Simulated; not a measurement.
Geometry optimisation, RKS BLYP/cc-pVDZ.

The input (input.yaml):

```yaml
crystal:
  periodic: [false, false, false]
  atoms:
    - { symbol: Si, position_ang: [0.207507, -0.040036, -0.886168] }
    - { symbol: "N", position_ang: [1.453748, -0.113923, 1.864724] }
    - { symbol: H, position_ang: [0.55773, -0.619105, 1.894366] }
    - { symbol: H, position_ang: [1.262841, 0.88527, 1.713631] }
    - { symbol: H, position_ang: [1.990527, -0.46642, 1.04297] }
    - { symbol: C, position_ang: [-0.910542, 1.545525, -0.684321] }
    - { symbol: H, position_ang: [-1.993403, 1.335217, -0.782477] }
    - { symbol: H, position_ang: [-0.74752, 2.021097, 0.309303] }
    - { symbol: H, position_ang: [-0.599516, 2.291269, -1.448683] }
    - { symbol: Cl, position_ang: [-1.222573, -1.565694, -0.235445] }
basis:
  gaussian: { orbitals: cc-pVDZ }
hamiltonian:
  xc: blyp
relax:
  f_tol: 0.03
  max_steps: 50
```

Launched with:

```bash
$ dft run input.yaml --threads 2 --pin off --max-ram 3072MiB --backend cpu --events-out ev --progress --plain --runs-dir out
```

Q: Where does it end, and by what steps?

A: It converged. The force dipped under the threshold on the way, but the program's further checks kept it going. After 31 steps the energy has fallen by 0.736 eV; H9 moved furthest, 0.89 Å. Joined: Si1–N2 (3.02 → 2.15 Å).

```json
{"step": "0", "energy less start (eV)": "0.0000", "largest force component (eV/Å)": "0.477", "accepted": "yes"}
{"step": "2", "energy less start (eV)": "-0.0056", "largest force component (eV/Å)": "0.444", "accepted": "yes"}
{"step": "4", "energy less start (eV)": "-0.0136", "largest force component (eV/Å)": "0.240", "accepted": "yes"}
{"step": "6", "energy less start (eV)": "-0.0238", "largest force component (eV/Å)": "0.413", "accepted": "yes"}
{"step": "8", "energy less start (eV)": "-0.0628", "largest force component (eV/Å)": "0.121", "accepted": "yes"}
{"step": "10", "energy less start (eV)": "-0.0695", "largest force component (eV/Å)": "0.083", "accepted": "yes"}
{"step": "12", "energy less start (eV)": "-0.0860", "largest force component (eV/Å)": "0.578", "accepted": "yes"}
{"step": "14", "energy less start (eV)": "-0.6307", "largest force component (eV/Å)": "0.830", "accepted": "yes"}
{"step": "16", "energy less start (eV)": "-0.6830", "largest force component (eV/Å)": "0.583", "accepted": "no"}
{"step": "18", "energy less start (eV)": "-0.7229", "largest force component (eV/Å)": "0.083", "accepted": "yes"}
{"step": "20", "energy less start (eV)": "-0.7245", "largest force component (eV/Å)": "0.020", "accepted": "yes"}
{"step": "22", "energy less start (eV)": "-0.7271", "largest force component (eV/Å)": "0.121", "accepted": "yes"}
{"step": "24", "energy less start (eV)": "-0.7294", "largest force component (eV/Å)": "0.212", "accepted": "yes"}
{"step": "26", "energy less start (eV)": "-0.7321", "largest force component (eV/Å)": "0.081", "accepted": "yes"}
{"step": "28", "energy less start (eV)": "-0.7342", "largest force component (eV/Å)": "0.170", "accepted": "no"}
{"step": "30", "energy less start (eV)": "-0.7347", "largest force component (eV/Å)": "0.193", "accepted": "no"}
{"step": "31", "energy less start (eV)": "-0.7359", "largest force component (eV/Å)": "0.023", "accepted": "yes"}
```

```xyz
10
Properties=species:S:1:pos:R:3
Si 0.215 -0.155 -0.826
N 1.156 0.059 1.095
H 0.437 -0.089 1.826
H 1.595 0.981 1.258
H 1.883 -0.659 1.238
C -0.861 1.448 -0.498
H -1.660 1.491 -1.270
H -1.360 1.493 0.494
H -0.240 2.364 -0.635
Cl -1.166 -1.660 0.107
```

Whether the end is a true minimum wasn't checked by a vibrational analysis.

Run time: 24 s on 2 threads of AMD EPYC 9R45 96-Core Processor (Zen 5), with other jobs on the host, peak memory 0.17 GiB.
